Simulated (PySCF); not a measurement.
## Correlation energy of At(69+) (astatine, charge +69)

[Ne] 3s2 3p4, high-spin 3P determinant. Computed with PySCF 2.14 in an uncontracted even-tempered set (17 s from 21 bohr⁻², ratio 2.5; 13 p from 27 bohr⁻², ratio 2.5; 4 d from 110 bohr⁻², ratio 2.7; 4 f from 160 bohr⁻², ratio 2.7), with the spin-free X2C one-electron Hamiltonian (Gaussian nucleus). Frozen: 1s2; 14 electrons correlated; the 20 highest virtual orbitals of each spin left out.

```
  level  correlation energy (mhartree)
   CCSD                        -637.77
    (T)                          -0.42
CCSD(T)                        -638.19
```

Diagnostics: T1 = 0.00019, D1 = 0.0009, largest double amplitude 0.011.

Question: Is a single reference adequate?

Answer: Yes, within this model without spin-orbit coupling: T1 lies below 0.03 and no double amplitude reaches 0.07.

At this charge the one-electron X2C treatment keeps the bare 1/r₁₂, with no two-electron picture change or Breit term. The effect here is smaller than on the frozen 1s shell; and a scalar Hamiltonian misses the large spin-orbit splitting of the p shells, which matters for ns² → np² pairs.

Spin-orbit coupling is strong in this species, so the high-spin LS determinant is a model state.
